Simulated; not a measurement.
Reaction (ligand exchange at the Sn–N bond): `CC(C)(C)[NH][Sn]([Cl])([Cl])[Cl]` + NH₃ → `[NH2][Sn]([Cl])([Cl])[Cl]` + `CC(C)(C)N`

Calculated with an electronic-structure code (gas phase, PBE0-D4/def2-TZVP geometries, no zero-point term in ΔE). CBS: MP2 limit from def2 TZ/QZ plus the TZ coupled-cluster correction, frozen cores. This one scheme is used for every species. DFT in def2-TZVPP. def2 core potentials past Kr. For Sn outer-core shells are correlated without core-valence functions, which leaves a few kJ/mol of doubt a bond. One conformer a species, not always the lowest.

`CC(C)(C)[NH][Sn]([Cl])([Cl])[Cl]`:

Cartesian coordinates in Å:
```
C 0.296 1.432 -0.333
C -0.454 0.256 0.274
C 0.039 -0.008 1.695
C -1.951 0.552 0.290
N -0.266 -0.917 -0.593
Sn 1.487 -1.414 -1.395
Cl 3.383 -1.100 -0.102
Cl 1.883 -0.260 -3.344
Cl 1.331 -3.657 -1.902
H 0.112 2.339 0.245
H 1.380 1.266 -0.321
H -0.020 1.606 -1.363
H -0.139 0.857 2.339
H -0.484 -0.863 2.131
H 1.111 -0.222 1.703
H -2.165 1.419 0.919
H -2.312 0.751 -0.721
H -2.510 -0.298 0.691
H -0.721 -1.740 -0.214
```

NH₃:

Cartesian coordinates in Å:
```
N 0.186 -0.085 -0.194
H 0.176 -0.698 0.612
H 0.394 0.847 0.145
H -0.756 -0.063 -0.563
```

`[NH2][Sn]([Cl])([Cl])[Cl]`:

Z-matrix (Å, degrees):
```
Sn
Cl 1 2.295
Cl 1 2.311 2 107.1
N 1 1.995 2 108.3 3 125.4
Cl 1 2.295 2 110.4 3 -116.3
H 4 1.013 1 112.4 2 178.0
H 4 1.013 1 112.5 2 -59.3
```

`CC(C)(C)N`:

Cartesian coordinates in Å:
```
C 1.265 -0.809 -0.168
C -0.038 -0.022 -0.125
C 0.248 1.467 -0.266
C -0.758 -0.287 1.198
N -0.834 -0.428 -1.285
H 1.787 -0.625 -1.109
H 1.073 -1.883 -0.090
H 1.920 -0.527 0.660
H -0.682 2.043 -0.259
H 0.764 1.666 -1.208
H 0.869 1.825 0.558
H -1.704 0.262 1.240
H -0.154 0.020 2.057
H -0.982 -1.352 1.309
H -1.719 0.068 -1.289
H -1.056 -1.416 -1.225
```

CCSD(T)/CBS gives +15.5 kJ/mol.

(1) Another level gave +7.1 kJ/mol. Which?
A. B2PLYP/def2-TZVPP
B. MP2/def2-TZVPP
C. SCS-MP2/def2-TZVPP
D. PBE-QIDH/def2-TZVPP

Largest T1 diagnostic among the species: 0.011.

## Answers

(1) D. PBE-QIDH 7.1, MP2/def2-TZVPP 18.1, SCS-MP2/def2-TZVPP 12.1, B2PLYP 2.4 kJ/mol.

In def2-TZVPP, CCSD(T) changes the Hartree–Fock value by +26.1 kJ/mol (the triples alone add +4.6 kJ/mol) and MP2 changes it by +30.7 kJ/mol. Leaving LDA and LC-ωPBE aside and taking each functional with its dispersion term where it has one, the values, not all of them listed here, spread over 10.7 kJ/mol, from B2PLYP to BLYP-D4. LDA lies +12.1 kJ/mol from PBE without D4. The D4 term adds +18.4 kJ/mol with B3LYP and +11.3 kJ/mol with PBE0; it sums over pairs of atoms, weighted by their polarisabilities, and B3LYP, whose exchange is more repulsive, gets the larger term.

B3LYP here is the variant with VWN-RPA as its local correlation; programs differ in this.

CCSD(T)/CBS has its own doubt, a few kJ/mol and more with outer-core shells, so smaller differences from it don't rank the levels.

Wall-clock times of runs on species here (4 to 19 atoms): BLYP-D4/def2-TZVPP single point (4 runs), 0.46 to 6 s each on 2 to 6 threads, plus one NVIDIA H100 GPU for one of the runs; PBE0-D4/def2-TZVPP single point (4 runs), 0.46 to 10 s each on 2 to 6 threads, plus one NVIDIA H100 GPU for one of the runs; LC-wPBE/def2-TZVPP single point (3 runs), 0.75 to 8 s each on 2 to 6 threads, plus one NVIDIA H100 GPU for one of the runs; CCSD(T)/def2-TZVPP single point (4 runs), 1.6 s to 10 min each on 2 to 6 threads, plus one NVIDIA H100 GPU for 2 of the runs; PBE0-D4/def2-TZVP relaxation (4 runs), 2.4 to 76 s each on 2 to 6 threads, plus one NVIDIA H100 GPU for one of the runs; PBE0-D4/def2-TZVP vibrational analysis (3 runs), 7.5 s to 8.9 min each on 2 to 4 threads. The processor was AMD EPYC 7R13 (where recorded). Some hosts and some GPUs were shared, and the program was a development build.
